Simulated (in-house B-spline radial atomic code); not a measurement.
Ionisation energies with and without relativity, with size and susceptibility from the Dirac run. Dirac energy differences include first-order Breit, QED and recoil terms. NIST's values go from ground level to ground level; the uncertainty of those that are theory runs from under 0.1 % in few-electron ions to several per cent in heavy many-electron ones. Computed with a radial B-spline atomic code at the basis-set limit: non-relativistic Hartree-Fock and Dirac-Hartree-Fock, averages of the configuration (point nuclei without relativity, finite nuclei with it).

For ions that NIST doesn't list, the configuration is carried over from the isoelectronic series.

```
 ion           configuration     configuration after  ionisation non-relativistic (eV)  ionisation Dirac Breit and QED (eV)  tabulated value (eV)  tabulated kind  radius at density 0.001 (bohr)  diamagnetic susceptibility (10⁻⁶ cm³/mol)
 F2+            [He] 2s2 2p3            [He] 2s2 2p2                             59.30                                59.29              62.70798  semi-empirical                           2.442                                     -4.001
Fe2+                [Ar] 3d6                [Ar] 3d5                             31.95                                31.72                30.651        measured                           2.969                                    -12.614
Zn2+               [Ar] 3d10                [Ar] 3d9                             37.48                                37.15               39.7233        measured                           2.785                                    -11.669
Rb2+       [Ar] 3d10 4s2 4p5       [Ar] 3d10 4s2 4p4                             39.04                                39.10                39.247  semi-empirical                           3.411                                    -20.752
Sr2+       [Ar] 3d10 4s2 4p6       [Ar] 3d10 4s2 4p5                                 ?                                    ?                     ?        measured                               ?                                          ?
Mo2+                [Kr] 4d4                [Kr] 4d3                             25.65                                25.26                 27.13  semi-empirical                           3.575                                     -24.65
Ru2+                [Kr] 4d6                [Kr] 4d5                             29.34                                28.90                 28.47  semi-empirical                           3.448                                    -24.399
Ho2+               [Xe] 4f11               [Xe] 4f10                             25.42                                20.89                 22.79  semi-empirical                           3.328                                    -29.397
Tm2+               [Xe] 4f13               [Xe] 4f12                                 ?                                    ?                     ?  semi-empirical                               ?                                          ?
Lu2+           [Xe] 4f14 6s1               [Xe] 4f14                                 ?                                    ?                     ?        measured                               ?                                          ?
Tl2+      [Xe] 4f14 5d10 6s1          [Xe] 4f14 5d10                             24.51                                28.11                29.852        measured                           3.627                                    -34.868
Cn2+       [Rn] 5f14 6d9 7s1       [Rn] 5f14 6d7 7s2                                 -                                    -                     -               -                           3.771                                    -48.589
Ts2+  [Rn] 5f14 6d10 7s2 7p3  [Rn] 5f14 6d10 7s2 7p2                             24.19                                26.16                     -               -                            4.23                                    -57.264
```

Question: Fill in the row of Sr2+.

Answer: ionisation non-relativistic (eV): 42.13; ionisation Dirac Breit and QED (eV): 42.22; tabulated value (eV): 42.88353; radius at density 0.001 (bohr): 3.332; diamagnetic susceptibility (10⁻⁶ cm³/mol): -20.846.

Question: Fill in the row of Tm2+.

Answer: ionisation non-relativistic (eV): 25.91; ionisation Dirac Breit and QED (eV): 21.00; tabulated value (eV): 23.66; radius at density 0.001 (bohr): 3.27; diamagnetic susceptibility (10⁻⁶ cm³/mol): -28.475.

Question: Fill in the row of Lu2+.

Answer: ionisation non-relativistic (eV): 18.71; ionisation Dirac Breit and QED (eV): 19.94; tabulated value (eV): 20.9594; radius at density 0.001 (bohr): 4.128; diamagnetic susceptibility (10⁻⁶ cm³/mol): -34.173.

Cost: 51 timed runs behind this took 0.03 to 2.4 s of wall time each (median 0.81 s), on one thread (processor not recorded).
